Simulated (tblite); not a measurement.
C₇H₆F (doublet state).
Z-matrix (Å and degrees, GFN2-xTB geometry), rows numbered from 1:
```
F 
C   1  1.3705
C   2  1.5064  1  112.16
C   3  1.3862  2  121.06  1     0.05
C   4  1.3942  3  120.07  2   179.93
C   5  1.3616  4  117.36  3     0.08
C   6  1.3646  5  124.89  4    -0.04
C   3  1.3902  2  118.68  1  -179.98
H   2  1.0971  1  106.63  3  -121.71
H   2  1.0971  1  106.62  3   121.65
H   4  1.0797  3  120.17  2    -0.01
H   5  1.0790  4  120.24  3  -179.97
H   7  1.0791  6  122.19  5  -179.95
H   8  1.0811  3  120.15  2     0.06
```

Computed geometry: GFN2-xTB, gas phase. This method treats the open shell by occupation alone, without spin polarisation.

Masses are those of the commonest isotopes; rigid-rotor values at the optimised geometry. The values belong to one conformer with, in the numbering `[F:1][CH2:2][c:3]1[cH:4][cH:5][c:6][cH:7][cH:8]1`, F1–C2–C3–C4 0°.

Question: Give the principal moments of inertia and the rotational constants in MHz.

Answer: Ia = 101.18, Ib = 329.74, Ic = 427.69 u·Å²; 505379 MHz·u·Å²/I gives A = 4995, B = 1533, C = 1182 MHz.

Question: Classify the top.

Answer: An asymmetric top; Ray's κ = -0.816.

Question: Is it planar, by Δ = Ic − Ia − Ib?

Answer: Not planar: Δ = Ic − Ia − Ib = -3.23 u·Å². For a rigid frame Δ = −2 Σ m c², so Σ m c² = 1.61 u·Å² lies off the ab plane, practically all of it from hydrogen. The atom farthest from that plane is 0.90 Å away.

Question: Estimate the classical rotational partition function at 10 K, 298.15 K and 500 K.

Answer: Point group Cs, symmetry number σ = 1; q = (√π/σ)·√((kT/h)³/(ABC)), k/h = 20836.6 MHz/K: 1770 at 10 K, 289000 at 298.15 K, 627000 at 500 K.

For this open shell read J as N, the rotation without spin; fine and hyperfine splittings come on top. Its lowest GFN2-xTB frequency is 12 cm⁻¹, too small to tell a flat minimum from a shallow saddle. Constants of a rigid frame at the computed geometry: no zero-point averaging, no centrifugal distortion.

Wall-clock times with 14 atoms in the input: GFN2-xTB geometry optimisation, 0.08 s; GFN2-xTB harmonic vibrations run, 0.39 s. They ran on one thread of Arm Neoverse V1. The times give a sense of scale, and aren't a controlled comparison. The hosts were shared with other jobs.
